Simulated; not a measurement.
`C[O][W]([OH])([OH])([O]C)([O]C)[O]C` + `N[Si@H](F)O[Si@@H](N)O` → `C[O][W]([OH])([F])([O]C)([O]C)[O]C` + `N[Si@H](O)O[Si@@H](N)O`  (redistribution)

Computed with an electronic-structure code on PBE0-D4/def2-TZVP structures; ΔE is electronic, products minus reactants. CCSD(T)/CBS is the MP2 limit (def2-TZVPP, def2-QZVPP) plus CCSD(T) − MP2 in def2-TZVPP, frozen cores. Functionals use def2-TZVPP. Elements past krypton have def2 core potentials. For W outer-core shells are correlated without core-valence functions, which leaves a few kJ/mol of doubt a bond. One conformer a species, not always the lowest.

Problem. Is it downhill or uphill in electronic energy at CCSD(T)/CBS, and by how much? (An estimate is asked.)

Solution. Computed: Downhill: ΔE = -8.5 kJ/mol.

Problem. What do these levels give: r2SCAN-D4, ωB97X-V, ωB97M-V, PBE0, SCS-MP2/def2-TZVPP, CCSD/CBS(def2)? (Best estimate.)

Solution. The program gave: r2SCAN-D4 -15.6, ωB97X-V -16.1, ωB97M-V -14.6, PBE0 -14.3, SCS-MP2/def2-TZVPP -8.9, CCSD/CBS(def2) -9.3 kJ/mol.

Largest T1 diagnostic among the species: 0.020, so the coupled-cluster value is less sure than usual.

In def2-TZVPP, CCSD(T) changes the Hartree–Fock value by +6.0 kJ/mol (the triples alone add +0.8 kJ/mol) and MP2 changes it by +7.7 kJ/mol.

Wall-clock times of runs on species here (14 to 25 atoms): B97M-V/def2-TZVPP single point (2 runs), 5 to 8 s each on one NVIDIA H100 GPU, with 4 to 11 threads; PBE0-D4/def2-TZVP relaxation (4 runs), 36 s to 5.6 min each on one NVIDIA H100 GPU, with 2 to 11 threads. The processor was AMD EPYC 7R13 (where recorded). Some hosts and some GPUs were shared with other jobs. The program was a development build.
